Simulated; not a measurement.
Reactions of `N#[C][AlH][OH]`.

Isolated molecules relaxed with PBE0-D4/def2-TZVP; ΔE leaves out vibrations. CCSD(T)/CBS adds triple-zeta CCSD(T) − MP2 to the extrapolated MP2 energy (def2 sets, frozen cores). This one scheme is used for every species, atoms too. Functionals use def2-TZVPP. No spin–orbit coupling; open shells (•) take unrestricted orbitals. Spin–orbit coupling would lower the free atoms: a little for Al, C, O. One conformer a species, not always the lowest. Close contacts that the SMILES don't draw, and that count in the energies: F···Al 2.04 Å in `[OH][AlH][S]BF`.

```csv
reaction,CCSD/CBS(def2) (kJ/mol),B2PLYP (kJ/mol)
`N#[C][AlH][OH]` + `CO[SiH3]` → `[OH][AlH][CH2]O[SiH3]` + `C#N`,92,96
`N#[C][AlH][OH]` + CH₃NH₂ → `C[NH][AlH][OH]` + `C#N`,-19,-18
`N#[C][AlH][OH]` + H₂O → `[OH][AlH][OH]` + `C#N`,-67,-71
`N#[C][AlH][OH]` + H₂ → `N#[C][AlH2]` + H₂O,118,125
`N#[C][AlH][OH]` + H₂ → `[OH][AlH2]` + `C#N`,51,53
`N#[C][AlH][OH]` → Al• + C• + 2 H• + N• + O•,2384,2420
`N#[C][AlH][OH]` + CH₄ → `[CH3][AlH][C]#N` + H₂O,140,148
`N#[C][AlH][OH]` + NH₃ → `[NH2][AlH][OH]` + `C#N`,-22,-22
`N#[C][AlH][OH]` + `[SiH3]P` → `N#C[SiH2]P` + `[OH][AlH2]`,36,35
`N#[C][AlH][OH]` + `FBS` → `[OH][AlH][S]BF` + `C#N`,-54,-47
```

**Question.** Give the CCSD(T)/CBS values in the same order. (An estimate is asked.)

**Answer.** Computed: 88, -20, -66, 121, 55, 2439, 139, -22, 35, -58 kJ/mol.

Largest T1 diagnostic: 0.018, for Al•.

Wall-clock times of runs on species here (2 to 12 atoms): PBE0-D4/def2-TZVPP single point (19 runs), 0.05 to 4.5 s each; PBE0-D4/def2-TZVP vibrational analysis (18 runs), 0.15 s to 2.9 min each. They ran on 2 to 4 threads of various AMD EPYC, Arm Neoverse and Intel Xeon processors (where recorded). Some hosts were shared, and the program was a development build.
